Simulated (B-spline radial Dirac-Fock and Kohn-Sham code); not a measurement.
# Kohn-Sham estimates against Dirac-Fock for the levels of Es²⁰⁺

System: einsteinium as Es²⁰⁺, configuration [Xe] 4f14 5d10 6s1.

The density-functional columns are spherical, spin-unpolarised Dirac-Kohn-Sham results without Breit or QED terms: −ε is minus the orbital energy of the initial state and ΔSCF the difference of two total energies. The reference in the last column comes from multi-electron Dirac-Fock with separately optimised hole states, Breit and Lamb-shift corrections added in first order. All numbers are from a radial atomic solver, in eV; a selection of levels is shown. For the 1s level of heavy atoms much of the gap between ΔSCF and the reference is the Breit and QED part, -956.1 eV here; for other levels the error of the functional can be larger.

```
     level    LDA −ε  LDA ΔSCF  Dirac-Fock
    K (1s)  138935.3  139819.3    138857.6
   L1 (2s)   27063.3   27243.9     27258.4
L2 (2p1/2)   26224.1   26460.8     26330.0
L3 (2p3/2)   20681.3   20857.7     20849.2
   M1 (3s)    7321.2    7382.9      7456.4
M2 (3p1/2)    6927.8    6994.5      7034.3
M3 (3p3/2)    5625.9    5682.8      5736.5
M4 (3d3/2)    5001.7    5068.8      5086.6
M5 (3d5/2)    4749.4    4813.4      4838.2
   N1 (4s)    2263.4    2295.2      2348.1
N2 (4p1/2)    2080.3    2112.4      2153.0
N3 (4p3/2)    1726.5    1755.6      1797.4
N4 (4d3/2)    1435.6    1465.2      1491.1
N5 (4d5/2)    1372.2    1401.1      1427.4
N6 (4f5/2)     989.6    1020.0      1021.9
N7 (4f7/2)     972.0    1002.0      1004.8
O2 (5p1/2)     765.3     783.7       793.1
O3 (5p3/2)     667.7     684.5       696.5
O4 (5d3/2)     551.3     567.2       566.1
O5 (5d5/2)     535.3     550.9       550.4
   P1 (6s)     416.2     427.0       421.2
```

For the outermost level NIST gives 421 ± 4 eV (theoretical); the differences from it are LDA −ε -4.76, LDA ΔSCF +6.02, Dirac-Fock +0.18 eV.

Values without a named source are computed, but for edge energies of neutral atoms, which are taken from tables.
